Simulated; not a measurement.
# Energy profile

The step: C₂H₄ClI (ClCCI) → C₂H₃Cl (C=CCl) + HI; bonds formed: I1–H8; bonds broken: I1–C2, C5–H8 (atoms numbered as in the saddle structure below).

```xyz
8
angstrom
I -2.4952 0.7302 -0.2321
C 0.0494 -0.8237 -0.2415
H -0.4421 -1.5499 0.3934
H 0.0033 -0.9659 -1.3138
C 0.6845 0.2750 0.3275
Cl 1.7001 1.2889 -0.6475
H 0.9704 0.2444 1.3749
H -0.4704 0.8009 0.3390
```

Electronic energies by CCSD(T) at an estimated basis limit (MP2 extrapolated from triple and quadruple zeta, plus CCSD(T) − MP2 in triple zeta), on PBE0-D4/def2-TZVP structures; C2H4ClI, singlet; no counterpoise correction. Program: an electronic-structure code. Basis: def2-TZVPP and def2-QZVPP. Cores are frozen in the correlated methods. Filled d shells of the heavier atoms are correlated. Core potentials replace the inner electrons of the atoms past krypton. The def2 sets are not built for correlating such inner shells, so the correlated values are less sure here. Extrapolation: Hartree–Fock as exp(−7.88 √X), correlation as X^−2.97.

(1) Give the profile in kJ/mol, counted from the start structure. (To be estimated.)

T1 diagnostic: at most 0.032. The T1 diagnostic is large here, which may signal multireference character or strong orbital relaxation, so CCSD(T) is less sure.

## Answers

(1) Computed:
```csv
point,kJ/mol
start structure,0.0
saddle,267.1
end structure,92.0
"separated: HI (I1, H8; singlet) + C2H3Cl (linked as [CH2][CH][Cl]; C2, H3, H4, C5, Cl6, H7; singlet)",100.9
```

For scale, one of the runs: CCSD(T)/def2-TZVPP, 210 basis functions, launched by `dft run in.yaml --threads 4 --pin off --events-out ev --progress --plain --max-ram 9574MiB`. Hardware: 4 CPU threads of an Intel Xeon 6975P-C, shared host. Wall time 32 s; peak host memory 3.6 GiB.
